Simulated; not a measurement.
Results of a calculation; reference values are marked as such.
Orbital eigenvalues (eV) of the nobelium ion No26+, [Xe] 4f14 5d8, at several levels of relativity; Dirac values are averaged over j with weights 2j + 1. Spin-unpolarised spherical Kohn-Sham, PBE, point nucleus unless stated (finite: rms radius 5.8989 fm), a radial shooting solver on a logarithmic mesh with Libxc functionals. A level marked "c x" has the speed of light scaled by that factor and shares open shells by 2j + 1; other Dirac levels either fill j = l - 1/2 first or share by 2j + 1.

\begin{tabular}{lrrrrr}
shell & non-rel. & scalar-rel., finite nucleus & Dirac, c x 5 & Dirac, c x 10 & change of magnitude, last against first (%) \\ \hline
3s & -6423.1 & -8299.9 & -6474.6 & -6435.9 & +0.20 \\
3p & -6102.9 & -6683.3 & -6124.8 & -6108.3 & +0.09 \\
3d & -5504.7 & -5500.4 & -5504.6 & -5504.7 & 0.00 \\
4s & -2186.6 & -2723.5 & -2201.3 & -2190.3 & +0.17 \\
4p & -2033.1 & -2195.2 & -2039.2 & -2034.6 & +0.07 \\
4d & -1745.8 & -1743.0 & -1745.7 & -1745.8 & 0.00 \\
4f & -1345.1 & -1294.5 & -1343.1 & -1344.6 & -0.04 \\
5s & -952.88 & -1116.1 & -957.46 & -954.02 & +0.12 \\
5p & -885.83 & -934.33 & -887.68 & -886.29 & +0.05 \\
5d & -764.02 & -763.43 & -764.01 & -764.02 & 0.00 \\
6s (empty) & -530.05 & -594.51 & -531.91 & -530.51 & +0.09 \\
6p (empty) & -498.92 & -519.47 & -499.71 & -499.12 & +0.04 \\
\end{tabular}

Timing: 4 timed runs behind this took 0.1 to 0.16 s of wall time each, on one thread (processor not recorded).
